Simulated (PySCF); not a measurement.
# Removal energies of Rn⁶⁸⁺ from EOM-IP-GCCSD

Reference: closed-shell Rn⁶⁸⁺, [Ar]; one electron is removed. Calculated with PySCF 2.14, two-component X2C-1e with screened spin-orbit coupling, an uncontracted even-tempered set (17 s from 8.4 bohr⁻², ratio 2.6; 15 p from 11 bohr⁻², ratio 2.6; 5 d from 11 bohr⁻², ratio 2.8; 3 f from 170 bohr⁻², ratio 2.8); frozen [Ne]; the 64 highest virtual spinors dropped; of the others 54 kept and the rest restored at second order. No Breit or QED terms. Binding energies in eV.

| level | Koopmans | second order | EOM-CCSD |
| --- | --- | --- | --- |
| 3s1/2 | 9276.0 | 9265.9 | 9249.6 |
| 3p1/2 | 9002.4 | 9001.7 | 9001.6 |
| 3p3/2 | 8266.5 | 8267.9 | 8268.3 |

One-hole weights below 0.9, a sign of mixing with satellites: 3s1/2 (0.77).

For comparison, the ionisation energy of Rn⁶⁸⁺ is 8260 ± 50 eV (theoretical estimate listed by NIST; NIST Atomic Spectra Database, ionization energies).
